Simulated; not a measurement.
The numbers below are computed, except where a source is named.
Ionisation of the berkelium ion Bk+, [Rn] 5f9 7s1, to [Rn] 5f9 as the strength of local exchange is varied. Level of theory: scalar-relativistic Kohn-Sham, Slater X-alpha exchange (alpha = 2/3 is LDA exchange), no correlation, spin-polarised, spherical densities, finite nucleus; open shells are filled with parallel spins first (spin-orbit coupling, left out, can overturn this in heavy ions); Fermi nuclear charge, rms radius 5.82 fm (estimated from 0.836 A^(1/3) + 0.57 fm) (a radial shooting solver on a logarithmic mesh with Libxc functionals).

| alpha | E(Bk+) (hartree) | exchange (hartree) | IE (eV) | -e of the level emptied (eV) | <r> of it (bohr) |
|---|---|---|---|---|---|
| 0.558 | -31940.9928 | -412.3628 | 11.346 | 8.579 (7s) | 3.706 |
| 0.652 | -32011.1646 | -482.9544 | 11.908 | 9.162 (7s) | 3.628 |
| 0.667 | -32022.3773 | -494.2486 | 11.999 | 9.257 (7s) | 3.616 |
| 0.674 | -32027.6114 | -499.5221 | 12.042 | 9.302 (7s) | 3.610 |
| 0.862 | -32168.5217 | -641.8143 | 13.225 | 10.554 (7s) | 3.462 |
| 0.901 | -32197.8347 | -671.4920 | 13.479 | 10.824 (7s) | 3.433 |
| 0.951 | -32235.4563 | -709.6205 | 13.808 | 11.176 (7s) | 3.396 |

NIST Atomic Spectra Database: 11.9 +/- 0.4 eV (semi-empirical). The Delta-SCF value meets it near alpha = 0.65. Open shells are spherical and high-spin; term and fine-structure splittings are not resolved. Spin-orbit splitting is averaged out at the scalar-relativistic level.

Time and hardware: 14 timed runs behind this needed 0.27 to 0.33 s of wall time each (median 0.29 s), on one thread (processor not recorded).
